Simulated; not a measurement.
Program: an electronic-structure code.

Input file:

```yaml
crystal:
  periodic: [false, false, false]
  atoms:
    - { symbol: Si, position_ang: [-0.21971, 0.360883, 0.093104] }
    - { symbol: O, position_ang: [-0.210475, 0.055912, 1.768418] }
    - { symbol: Si, position_ang: [-1.450918, -0.269677, 2.887618] }
    - { symbol: H, position_ang: [-2.287128, -1.442226, 2.426335] }
    - { symbol: H, position_ang: [-0.776762, -0.594594, 4.194016] }
    - { symbol: H, position_ang: [-2.343306, 0.939873, 3.049158] }
    - { symbol: H, position_ang: [1.215981, 0.511131, -0.329245] }
    - { symbol: H, position_ang: [-0.980599, 1.634534, -0.194798] }
    - { symbol: H, position_ang: [-0.867546, -0.781553, -0.652628] }
    - { symbol: P, position_ang: [1.988289, -3.041211, 1.138979] }
    - { symbol: H, position_ang: [0.681191, -3.409368, 0.640712] }
    - { symbol: H, position_ang: [2.309732, -2.328315, -0.077769] }
    - { symbol: H, position_ang: [-0.06971, 0.460883, 0.093104] }
basis:
  gaussian: { orbitals: cc-pVDZ }
hamiltonian:
  xc: pbe
  dispersion: d4
neb:
  order_check: false
  images: 5
  f_tol: 0.05
  max_iterations: 8
  final_atoms:
    - { symbol: Si, position_ang: [0.34735492, -0.49036616, -0.58219991] }
    - { symbol: O, position_ang: [-0.22877128, 0.35870461, 2.61307669] }
    - { symbol: Si, position_ang: [-1.59759942, -0.4783434, 3.19760937] }
    - { symbol: H, position_ang: [-2.75655455, 0.45199605, 2.96958794] }
    - { symbol: H, position_ang: [-1.8242759, -1.7760045, 2.45013692] }
    - { symbol: H, position_ang: [-1.48146822, -0.80296008, 4.67089064] }
    - { symbol: H, position_ang: [0.56978817, -0.94635641, -2.00485349] }
    - { symbol: H, position_ang: [0.80080183, 0.93764125, -0.44098773] }
    - { symbol: H, position_ang: [-1.11445559, -0.61488189, -0.24593381] }
    - { symbol: P, position_ang: [1.52730671, -1.76172031, 0.92027813] }
    - { symbol: H, position_ang: [0.99442528, -3.02084761, 0.45813935] }
    - { symbol: H, position_ang: [2.72039785, -1.85527768, 0.1131253] }
    - { symbol: H, position_ang: [0.5710502, -0.21238386, 2.59013262] }
  initial_path: idpp
```

Launched with:

```bash
$ dft run input.yaml --threads 4 --pin off --max-ram 5120MiB --backend cpu --events-out ev --progress --plain --runs-dir out
```

Problem. What happens when this is run, and what is wrong with the input?

Solution. The last atom was typed 0.18 Å from the first. The program accepted the input, but its numbers aren't properties of this system. It did not converge within its limit.

```
WARN: NEB end point (image 0): max|allowed force component| = 3.671e3 eV/Å (the criterion of neb.relax_end_points is 1.000e-2). That is over neb.f_tol: it is no minimum, so the barrier can be far off. Relax it first
NEB end point (image 6): max|allowed force component| = 1.188e-2 eV/Å (the criterion of neb.relax_end_points is 1.000e-2)
NEB iter   1: max|band force component| = 9.988e1 eV/Å  barrier→ = 0.0000 eV  barrier← = 455.3847 eV  Δτ_max = 0.2000 Å  (543 SCF iters)
NEB iter   2: max|band force component| = 1.814e1 eV/Å  barrier→ = 0.0000 eV  barrier← = 455.3847 eV  Δτ_max = 0.2000 Å  (278 SCF iters)
NEB iter   3: max|band force component| = 1.237e1 eV/Å  barrier→ = 0.0000 eV  barrier← = 455.3847 eV  Δτ_max = 0.2000 Å  (244 SCF iters)
NEB iter   4: max|band force component| = 4.935e0 eV/Å  barrier→ = 0.0000 eV  barrier← = 455.3847 eV  Δτ_max = 0.2000 Å  (227 SCF iters)
NEB iter   5: max|band force component| = 3.561e0 eV/Å  barrier→ = 0.0000 eV  barrier← = 455.3847 eV  Δτ_max = 0.2000 Å  (208 SCF iters)
NEB iter   6: max|band force component| = 1.187e0 eV/Å  barrier→ = 0.0000 eV  barrier← = 455.3847 eV  Δτ_max = 0.2000 Å  (175 SCF iters)
NEB iter   7: max|band force component| = 2.630e0 eV/Å  barrier→ = 0.0000 eV  barrier← = 455.3847 eV  Δτ_max = 0.1006 Å  (170 SCF iters)
NEB iter   8: max|band force component| = 6.294e-1 eV/Å  barrier→ = 0.0000 eV  barrier← = 455.3847 eV  Δτ_max = 0.1996 Å  (164 SCF iters)
Error: NEB band did not converge after 8 iterations: max|band force component| = 6.29e-1 eV/Å (threshold 5.0e-2); raise `neb.max_iterations` in a new run, which can start from the last band evaluated (`neb.initial_path`, with `crystal.atoms` and `neb.final_atoms` set to its first and last images), …
```

Timing: the PBE-D4/cc-pVDZ path search behind this (13 atoms in its input) lasted 60 s of wall time on 4 threads of Arm Neoverse V2, with a peak memory of 0.26 GiB. The host was shared, and the program was a development build.
